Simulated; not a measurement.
CH7FO2Si2 (`O[SiH2]C[SiH](O)F`) at its PBE0-D4/def2-TZVP geometry, where that method's forces vanish. Charge 0, multiplicity 1.

```xyz
13

O     0.7112   -0.3618    1.6988
Si    1.2490   -0.7876    0.1804
C    -0.2135   -0.5513   -0.9397
Si   -1.1790    1.0057   -0.6135
O    -1.6495    1.0831    0.9411
F    -0.2111    2.2268   -0.9837
H     1.3318   -0.4116    2.4270
H     1.7226   -2.1988    0.1978
H     2.3871    0.0804   -0.2212
H    -0.8920   -1.4032   -0.8204
H     0.1351   -0.5530   -1.9783
H    -2.3859    1.1530   -1.4516
H    -1.0059    0.7184    1.5631
```

(1) What forces (eV/Å) does B3LYP-D4/def2-TZVPP give on these atoms? (Estimate.)

## Answers

(1) The calculation gave: 
```
O1  -0.002  0.026  0.106
Si2  0.236 -0.123 -0.125
C3  -0.031 -0.076 -0.092
Si4 -0.270 -0.051 -0.195
O5   0.007 -0.010  0.132
F6   0.130  0.163 -0.045
H7  -0.014  0.010  0.058
H8  -0.025  0.088 -0.001
H9  -0.072 -0.056  0.026
H10  0.043  0.042 -0.026
H11 -0.031 -0.018  0.054
H12  0.070 -0.009  0.048
H13 -0.040  0.014  0.060
```

B3LYP here is the variant with VWN-RPA as its local correlation; programs differ in this.

Wall-clock times of runs on this molecule (13 atoms): B3LYP-D4/def2-TZVPP single point, 3.5 s; PBE0-D4/def2-TZVPP single point, 4.8 s; PBE0-D4/def2-TZVP relaxation, 35 s. They ran on one NVIDIA H100 GPU, with 2 threads of AMD EPYC 7R13. The hosts and some GPUs were shared, so the times are rough. The program was a development build.
